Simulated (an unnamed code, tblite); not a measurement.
Cost and result up the ladder for Sn₁₂O₂₀F₁₂H₆²⁺ (started as a model of: [(RSn)12O14(OH)6]2+, R = F) (50 atoms). The state is a singlet with charge 2. Geometry: r2SCAN-D4/def2-SVP.

Cartesian coordinates in Å:
```
Sn 3.3017 0.6754 0.4942
Sn 2.2982 -0.3937 -2.4827
Sn 2.3370 -2.4750 0.1015
Sn -0.7942 0.6229 -3.0489
Sn -0.7289 -2.8574 1.2721
Sn 0.8841 2.4111 1.9288
Sn 0.7942 -0.6229 3.0490
Sn 0.7290 2.8575 -1.2720
Sn -0.8841 -2.4111 -1.9288
Sn -3.3017 -0.6754 -0.4942
Sn -2.2982 0.3937 2.4827
Sn -2.3370 2.4750 -0.1015
O 1.8216 -0.5032 -0.4333
O 2.0979 0.7209 2.2211
O 2.0675 2.3547 0.1929
O 1.1255 1.3514 -2.6005
O 0.3685 -1.1217 -2.9084
O 1.1927 -2.2354 1.8526
O 0.4051 -3.0745 -0.4838
O -1.1927 2.2355 -1.8526
O -2.0979 -0.7209 -2.2211
O -1.1256 -1.3513 2.6006
O -2.0675 -2.3547 -0.1929
O -0.3685 1.1218 2.9084
O -0.4051 3.0745 0.4838
O -1.8217 0.5032 0.4333
O 3.8404 0.6728 -1.5362
O 3.8769 -1.3005 0.9140
O 2.9259 -2.3141 -1.9084
O -3.8404 -0.6727 1.5361
O -3.8769 1.3005 -0.9140
O -2.9258 2.3141 1.9083
F 4.8799 1.5232 1.1528
F 3.0629 -0.4102 -4.2315
F 3.1348 -4.1752 0.4424
F -1.2878 0.9974 -4.8410
F -1.1834 -4.5363 2.0272
F 1.3808 3.8404 3.0715
F 1.2877 -0.9973 4.8410
F 1.1835 4.5364 -2.0270
F -1.3807 -3.8403 -3.0716
F -4.8798 -1.5233 -1.1529
F -3.0629 0.4103 4.2315
F -3.1348 4.1752 -0.4424
H 4.6431 1.0484 -1.9417
H 4.6927 -1.6048 1.3521
H 3.4133 -2.9678 -2.4422
H -4.6430 -1.0486 1.9417
H -4.6925 1.6048 -1.3523
H -3.4137 2.9676 2.4420
```

The unnamed code on 11 threads of AMD EPYC 7R13 on a shared host and a whole NVIDIA H100 80GB HBM3; xTB runs through tblite on one thread. Times are rough, summed over both states, and most runs start from the orbitals of an earlier one. PBE0-D4/def2-SVP serves as the yardstick here, not as an exact answer. The other state is a doublet.

In the def2 sets Sn takes a core potential; there is no spin–orbit coupling. The xTB rows come from tblite. Single mean-field runs in def2-SVP are fitted with def2-universal-jkfit. HOMO above LUMO, or a gap near zero within one spin, warns that the state may not be the lowest or that an electron is smeared out.

Raw xTB energies of ions are shifted by several eV.

```csv
level,functions,vertical IE (eV),difference from PBE0-D4/def2-SVP (eV),remarks
PBE0-D4/def2-SVP (with forces),790,17.54,0.00,–
LDA (SPW92)/def2-SVP,790,16.24,-1.30,gap within one spin near zero (+3 doublet)
GFN1-xTB,248,21.87,4.33,–
PBE-D4/def2-SVP,790,16.03,-1.51,gap within one spin near zero (+3 doublet)
GFN2-xTB,242,22.25,4.71,–
```

(1) Estimate how long each takes.

Results:

(1) LDA (SPW92)/def2-SVP 22 s; PBE-D4/def2-SVP 22 s; PBE0-D4/def2-SVP (with forces) 54 s. On shared hardware such times vary by a factor of up to 3.

Cost (inputs of 50 atoms), on AMD EPYC 7R13: PBE-D4/def2-SVP single point in the unnamed code (2 runs), 4.2 to 18 s each on one NVIDIA H100 GPU, with 11 threads; PBE0-D4/def2-SVP single point in the unnamed code (2 runs), 9 to 45 s each on one NVIDIA H100 GPU, with 11 threads. Each time covers all that its run computed. The machines were shared with other jobs. The unnamed code was a development build.
